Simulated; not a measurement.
Kr IV, configuration [Ne] 3s2 3p5 3d10 4s2 4p4 (not the ground configuration).

Method: scalar-relativistic Kohn-Sham, LDA (Slater exchange, Perdew-Wang correlation), spin-polarised, spherical densities, finite nucleus; open shells are filled with parallel spins first; Fermi nuclear charge, rms radius 4.1884 fm; computed with a radial shooting solver on a logarithmic mesh with Libxc functionals.

Energy parts (hartree):
total: -2776.78236
kinetic: 2839.54620
electron-nucleus: -6639.19562
Hartree: 1113.75169
exchange-correlation: -90.88464

Orbitals (lengths in bohr, moments of r in powers of bohr; <r^-3> diverges for s and p1/2):
orbital  occ.  eigenvalue (hartree)  <r^-3>
1s up       1             -521.8697       -
1s down     1             -521.8259       -
2s up       1             -70.64925       -
2s down     1             -70.61614       -
2p up       3             -62.80965    1496
2p down     3             -62.76540    1495
3s up       1             -11.73427       -
3s down     1             -11.65421       -
3p up       3              -9.22298   227.9
3p down     2              -9.14251   227.5
3d up       5              -5.04605   28.19
3d down     5              -4.97161   28.21
4s up       1              -2.34519       -
4s down     1              -2.26504       -
4p up       3              -1.73424   28.74
4p down     1              -1.65832   28.31

The highest occupied level is 4p down at -45.125 eV. Summed over all electrons, <r^2> = 22.24 bohr^2, which gives a Langevin (diamagnetic) susceptibility term of -17.6 x 10^-6 cm^3/mol. The density falls to 0.001 e/bohr^3 at r = 3.24 bohr. The spin density at the nucleus is -0.636 e/bohr^3 (1s -1.849, 2s 0.264, 3s 0.791, 4s 0.159). Spin moment in Bohr magnetons: 3. The electron density at the nucleus is 4.995e+04 e/bohr^3 (large components only).

Time and hardware: the calculation behind this took 0.12 s of wall time on one thread (processor not recorded).
